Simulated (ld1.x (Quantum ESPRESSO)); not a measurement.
# Tm: TM pseudisation with PBE, fully relativistic reference atom.

thulium (Tm), norm-conserving Troullier–Martins (Kleinman–Bylander form), made with ld1.x (Quantum ESPRESSO) 7.5 (PBE, fully relativistic). Core [Kr] 4d10 4f13, reference 5s2 5p6 5d0 6s1.75 6p0.25. Waves: 5p (bound): rc 2.50 bohr; 5d (bound, empty): rc 3.55 bohr; 5s (bound): rc 1.45 bohr. Local part: the s channel. Core correction: none.

Open shells are filled in proportion to 2j + 1 (rel_dist='average').

Occupied shells without a wave of their own: 6p, 6s. They enter only through the test configuration that unscreens the potential.

All-electron outer shells of the reference configuration (PBE, scalar-relativistic, ld1.x):

```
shell  level (eV)  outermost node (bohr)  outermost maximum (bohr)
   4d     -172.01                   0.24                      0.50
   5s      -53.79                   0.59                      1.10
   5p      -27.32                   0.63                      1.26
   6s       -4.11                   1.49                      3.29
   4f       -3.50                      –                      0.50
   6p       -1.31                   1.84                      4.67
   5d       -1.07                   0.72                      2.10
```

Task: Does the generator finish with these settings?

Result: No. ld1.x (Quantum ESPRESSO) 7.5 stopped with "run_pseudo: Errors in PS-KS equation": the pseudo-atom solver did not find the valence states with the expected number of nodes, which is the usual sign of a ghost state. Before that it printed "Warning: n=3, l=1 expected 1 nodes, found 2".

The run behind this lasted 1 s of wall time on one thread (processor not recorded).
